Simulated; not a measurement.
The numbers below are computed, except where a source is named.
Neutral radium inside a hard spherical wall (all orbitals vanish at R), configuration held at [Rn] 7s2 and not refilled when levels cross. Code: a radial shooting solver on a logarithmic mesh with Libxc functionals. Model: scalar-relativistic Kohn-Sham, LDA (Slater exchange, Perdew-Wang correlation), spin-polarised, spherical densities, finite nucleus; Fermi nuclear charge, rms radius 5.7211 fm. Eigenvalues in eV for spin up, with the zero of energy where the potential of the charges vanishes at infinity; a dash marks a level that is unbound or too diffuse for the functional's potential to be trusted. A positive occupied level is held by the wall or, in an anion where self-interaction has pushed it up, behind a barrier. The pressure on the wall is -dE/dV.

R (bohr),E (hartree),kinetic (hartree),e(5d),e(6s),e(6p),e(7s),"e(6d, empty)","e(7p, empty)",pressure (GPa)
free,-24950.2139,28804.452,-69.276,-35.144,-16.713,-3.419,-1.437,-1.060,0
20,-24950.2139,28804.452,-69.276,-35.144,-16.713,-3.419,-1.437,-1.058,< 0.0001
15,-24950.2138,28804.452,-69.271,-35.138,-16.707,-3.414,-1.430,-1.027,0.000487
10,-24950.2086,28804.497,-68.996,-34.871,-16.450,-3.188,-1.171,-0.438,0.111
8,-24950.1831,28804.650,-68.308,-34.209,-15.823,-2.478,-0.496,0.972,0.978
7,-24950.1403,28804.864,-67.582,-33.523,-15.185,-1.532,0.280,2.686,3.09
6,-24950.0327,28805.351,-66.326,-32.375,-14.131,0.484,1.737,6.104,10.9
3.5,-24947.2539,28816.682,-51.705,-20.311,-1.533,34.678,21.397,52.841,788
3,-24944.0328,28828.521,-41.977,-11.495,9.350,65.090,38.030,89.943,2500
2.5,-24936.0219,28856.297,-25.430,7.054,33.329,128.10,72.948,163.55,9470
1.5,-24826.1181,29195.640,98.377,231.77,305.32,690.04,399.84,777.99,346000

Time and hardware: 11 timed runs behind this needed 0.35 to 0.42 s of wall time each (median 0.39 s), on one thread (processor not recorded).
